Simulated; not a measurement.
Species: the fluorine ion F1.5+. Configuration: [He] 2s2 2p(up 2.25, down 1.25) (fractional occupations, a model configuration). Method: non-relativistic Kohn-Sham, TPSS, spin-polarised, spherical densities, point nucleus; meta-GGA in the generalised Kohn-Sham scheme; computed with a radial shooting solver on a logarithmic mesh with Libxc functionals.

Radial electron density D(r) = 4 pi r^2 rho(r):

| r (bohr) | D(r) (e/bohr) | spin D(r) |
|---|---|---|
| 0.006853 | 0.2359 | 0.00000847 |
| 0.007543 | 0.2823 | 0.0000102 |
| 0.00837 | 0.3425 | 0.0000124 |
| 0.009287 | 0.4148 | 0.0000152 |
| 0.01031 | 0.5014 | 0.0000188 |
| 0.01143 | 0.6049 | 0.0000234 |
| 0.01259 | 0.7179 | 0.0000289 |
| 0.01397 | 0.8623 | 0.0000369 |
| 0.0155 | 1.033 | 0.0000477 |
| 0.0172 | 1.233 | 0.0000626 |
| 0.01908 | 1.468 | 0.0000837 |
| 0.02117 | 1.741 | 0.000114 |
| 0.0233 | 2.030 | 0.000153 |
| 0.02586 | 2.388 | 0.000215 |
| 0.02869 | 2.794 | 0.000305 |
| 0.03184 | 3.252 | 0.000437 |
| 0.03533 | 3.761 | 0.000630 |
| 0.03889 | 4.277 | 0.000889 |
| 0.04315 | 4.879 | 0.00129 |
| 0.04788 | 5.521 | 0.00189 |
| 0.05312 | 6.191 | 0.00275 |
| 0.05895 | 6.873 | 0.00399 |
| 0.06489 | 7.494 | 0.00561 |
| 0.072 | 8.134 | 0.00808 |
| 0.07989 | 8.711 | 0.0116 |
| 0.08864 | 9.191 | 0.0165 |
| 0.09836 | 9.541 | 0.0232 |
| 0.1083 | 9.722 | 0.0317 |
| 0.1201 | 9.738 | 0.0440 |
| 0.1333 | 9.552 | 0.0605 |
| 0.1479 | 9.161 | 0.0823 |
| 0.1641 | 8.582 | 0.111 |
| 0.1821 | 7.850 | 0.147 |
| 0.2005 | 7.085 | 0.188 |
| 0.2224 | 6.226 | 0.242 |
| 0.2468 | 5.412 | 0.307 |
| 0.2739 | 4.720 | 0.383 |
| 0.3039 | 4.216 | 0.469 |
| 0.3345 | 3.955 | 0.558 |
| 0.3712 | 3.906 | 0.659 |
| 0.4118 | 4.081 | 0.762 |
| 0.457 | 4.423 | 0.860 |
| 0.5071 | 4.849 | 0.944 |
| 0.5582 | 5.234 | 1.00 |
| 0.6193 | 5.552 | 1.04 |
| 0.6872 | 5.692 | 1.03 |
| 0.7625 | 5.613 | 0.995 |
| 0.8461 | 5.310 | 0.921 |
| 0.9314 | 4.851 | 0.827 |
| 1.033 | 4.203 | 0.707 |
| 1.147 | 3.462 | 0.577 |
| 1.272 | 2.699 | 0.448 |
| 1.412 | 1.983 | 0.328 |
| 1.567 | 1.368 | 0.225 |
| 1.724 | 0.9165 | 0.149 |
| 1.913 | 0.5572 | 0.0891 |
| 2.123 | 0.3158 | 0.0495 |
| 2.356 | 0.1658 | 0.0254 |
| 2.614 | 0.07993 | 0.0119 |
| 2.877 | 0.03744 | 0.00534 |
| 3.193 | 0.01488 | 0.00199 |
| 3.543 | 0.005266 | 0.000646 |

D(r) has 2 maxima, at r = 0.115, 0.698 bohr, and minima at 0.359 bohr, inside which lie 2.20 electrons.

Timing: the run behind this took 0.13 s (wall time) on one thread (processor not recorded).
